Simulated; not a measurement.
H3BClSi, SMILES `[SiH3][B-]Cl` (charge -1, multiplicity 3).

Cartesian coordinates (Å):
```xyz
6

Si    -0.5481    -0.0052    -0.0616
B      1.2699    -0.6466    -0.2620
Cl     2.8244     0.0892     0.3558
H     -1.5224    -0.9282    -0.7329
H     -1.1175     0.1371     1.3398
H     -0.9063     1.3537    -0.6391
```
Charge -1, spin multiplicity 3.

Problem. Give the CASSCF energy and the corrected energy for frozen-core SC-NEVPT2@CASSCF(2e,2o)/aug-cc-pVTZ // B3LYP-D3(BJ)/def2-TZVPD.

Solution. 
A triplet in a (2e,2o) space is a single configuration, so the CASSCF energy equals the restricted open-shell Hartree–Fock energy, -774.8754 Ha. The corrected energy comes out as -775.2894 Ha.
